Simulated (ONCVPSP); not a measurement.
Transferability test, ONCV potential for Zn

* Element: zinc
* Generator: ONCVPSP 4.0.1
* Type: optimised norm-conserving Vanderbilt (ONCV)
* Functional: revPBE
* Relativity: scalar-relativistic
* Frozen core: [Ne]
* Valence charge: 20
* Reference configuration: 3s2 3p6 3d10 4s1.5 4p0.5
* Partial waves: 3s+4s: rc 1.10 bohr, ncon 4, nbas 8, qcut 10.8 1/bohr, 2 projectors; 3p+4p: rc 1.45 bohr, ncon 4, nbas 8, qcut 10 1/bohr, 2 projectors; 3d: rc 1.45 bohr, ncon 4, nbas 9, qcut 12.8 1/bohr, 2 projectors, debl 2.2 Ha
* Local potential: polynomial inside 1.00 bohr (lpopt 2, dvloc0 0 Ha)
* Core correction: Teter function, fcfact 2.25, rcfact 1.25

Energies are relative to the spin-unpolarised reference configuration 3s2 3p6 3d10 4s1.5 4p0.5; without spin polarisation the order of configurations can differ from experiment. Not all tests gave a result: 1 of 4 tests not solved or not reliable.

```json
{"valence configuration": "3s2 3p6 3d10 4s2 4p0", "charge": "0", "ΔE all-electron (eV)": "-2.469", "error AE − PS (meV)": "+0.3"}
{"valence configuration": "3s2 3p6 3d10 4s1 4p0", "charge": "+1", "ΔE all-electron (eV)": "7.308", "error AE − PS (meV)": "+0.2"}
{"valence configuration": "3s2 3p6 3d9 4s2 4p0", "charge": "+1", "ΔE all-electron (eV)": "15.366", "error AE − PS (meV)": "+56"}
```

Levels in the configuration 3s2 3p6 3d10 4s2 4p0:

```csv
level,all-electron (eV),pseudo (eV)
3s,-129.273,-129.269
3p,-83.385,-83.384
3d,-10.077,-10.073
4s,-5.898,-5.898
```

Cost: the ONCVPSP run behind this took 4.8 s of wall time on one thread (processor not recorded).
